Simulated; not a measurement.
Reactions of CH₇AlClNSi (`[NH2][Al]([Cl])[CH2][SiH3]`).

Gas-phase electronic energies from the program, PBE0-D4/def2-TZVP geometries. CBS: MP2 limit from def2 TZ/QZ plus the TZ coupled-cluster correction, frozen cores. This one scheme is used for every species. For As, Br outer-core shells are correlated without core-valence functions, which leaves a few kJ/mol of doubt a bond. Scalar relativity is left out up to krypton. One conformer a species, not always the lowest.

Task: Order these by ΔE at CCSD(T)/CBS, lowest first. (Estimate.)
A. `[NH2][Al]([Cl])[CH2][SiH3]` + `O[SiH2]N[SiH3]` → `O[SiH2]N[SiH2][SiH3]` + `[CH3][Al]([NH2])[Cl]`
B. `[NH2][Al]([Cl])[CH2][SiH3]` + ethanol → `CC(O)[SiH3]` + `[CH3][Al]([NH2])[Cl]`
C. `[NH2][Al]([Cl])[CH2][SiH3]` + `O[SiH2]C[SiH2]O` → `[NH2][AlH][CH2][SiH3]` + `O[SiH2]C[SiH](O)Cl`
D. `[NH2][Al]([Cl])[CH2][SiH3]` + `[CH3][AlH][Br]` → `[SiH3][CH2][AlH][Cl]` + `[CH3][Al]([NH2])[Br]`
E. `[NH2][Al]([Cl])[CH2][SiH3]` + arsine → `[SiH3]C[AsH2]` + `[NH2][AlH][Cl]`
F. `[NH2][Al]([Cl])[CH2][SiH3]` + `OBF` → `FBO[SiH3]` + `[CH3][Al]([NH2])[Cl]`
G. `[NH2][Al]([Cl])[CH2][SiH3]` + `[NH2][Al]([NH2])[F]` → `[NH2][Al]([F])[NH][SiH3]` + `[CH3][Al]([NH2])[Cl]`
H. `[NH2][Al]([Cl])[CH2][SiH3]` + `[OH][Al]([F])[SiH3]` → `[NH2][Al]([SiH3])[CH2][SiH3]` + `[OH][Al]([F])[Cl]`

Result: F (-75.4 kJ/mol), G (-48.2 kJ/mol), D (-1.0 kJ/mol), A (+9.7 kJ/mol), H (+18.0 kJ/mol), B (+29.8 kJ/mol), E (+43.3 kJ/mol), C (+52.9 kJ/mol).

Largest T1 diagnostic: 0.013, for `[OH][Al]([F])[SiH3]`.

Wall times of runs on species here (4 to 15 atoms): PBE0-D4/def2-TZVP relaxation (22 runs), 1.4 s to 1.9 min each on 2 to 4 threads, plus one NVIDIA H100 GPU for 4 of the runs; PBE0-D4/def2-TZVP vibrational analysis (15 runs), 4.7 s to 5.2 min each on 2 to 4 threads. They ran on various AMD EPYC, Arm Neoverse and Intel Xeon processors (where recorded). Some hosts and some GPUs were shared with other jobs. The program was a development build.
